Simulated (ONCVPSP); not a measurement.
**Pseudopotential generation for plutonium (Pu): ONCV, PBE, fully relativistic.**

plutonium (Pu), optimised norm-conserving Vanderbilt (ONCV), made with ONCVPSP 4.0.1 (PBE, fully relativistic). Core [Xe] 4f14 5d10, reference 5f6 6s2 6p6 7s1 (charge +1). Waves: 6s+7s: rc 2.20 bohr, ncon 4, nbas 8, qcut 5.2 1/bohr, 2 projectors; 6p: rc 2.00 bohr, ncon 4, nbas 7, qcut 4.5 1/bohr, 1 projector; d scattering state at 0.28 Ha: rc 2.10 bohr, ncon 4, nbas 8, qcut 5 1/bohr, 3 projectors, debl 0.7 Ha; 5f: rc 1.40 bohr, ncon 5, nbas 10, qcut 13.3 1/bohr, 3 projectors, debl 0.7 Ha. Local part: polynomial inside 1.30 bohr (lpopt 5, dvloc0 6 Ha). Core correction: Teter function fitted to the true core (icmod 2), fcfact 0.4.

Open shells are filled in proportion to 2j + 1.

In the d channel the program set the typed energies aside and used 0.050, 0.750, 1.450 Ha (j = l + 1/2; the other j can differ).

All-electron outer shells of the reference configuration (PBE, scalar-relativistic, ld1.x):

```json
{"shell": "6s", "level (eV)": "-55.22", "outermost node (bohr)": "0.75", "outermost maximum (bohr)": "1.29"}
{"shell": "6p", "level (eV)": "-28.59", "outermost node (bohr)": "0.85", "outermost maximum (bohr)": "1.56"}
{"shell": "7s", "level (eV)": "-8.93", "outermost node (bohr)": "1.69", "outermost maximum (bohr)": "3.30"}
{"shell": "5f", "level (eV)": "-8.11", "outermost node (bohr)": "0.42", "outermost maximum (bohr)": "0.99"}
```

(1) Estimate the cutoffs (Ha) at which the residual kinetic energy of the hardest occupied pseudo-wave falls to 1 and 0.1 mHa per electron.

(2) Does the potential have ghost states?

(3) Which valence shell sets the plane-wave cutoff?

(4) Tests: 5f6 6s2 6p6 7s2; 5f6 6s2 6p6 7s0; 5f5 6s2 6p6 7s0; 5f7 6s2 6p6 7s0. Which has the largest error in its energy relative to the reference configuration, and how large is it?

Results:

(1) 61 Ha and 70 Ha.

(2) Ghosts flagged at negative energy: d5/2 at -71.6 eV, d3/2 at -72.3 eV; GHOST(+) flagged for s at 13.2 eV. A true bound ghost makes a file unfit for plane-wave use.

(3) 5f: 61 Ha for 1 mHa per electron, against 16 Ha for 6p.

(4) 5f5 6s2 6p6 7s0, with +27 meV (all-electron minus pseudo) on +33.16 eV.

Run time: the ONCVPSP run behind this needed 12 s on one thread (processor not recorded).
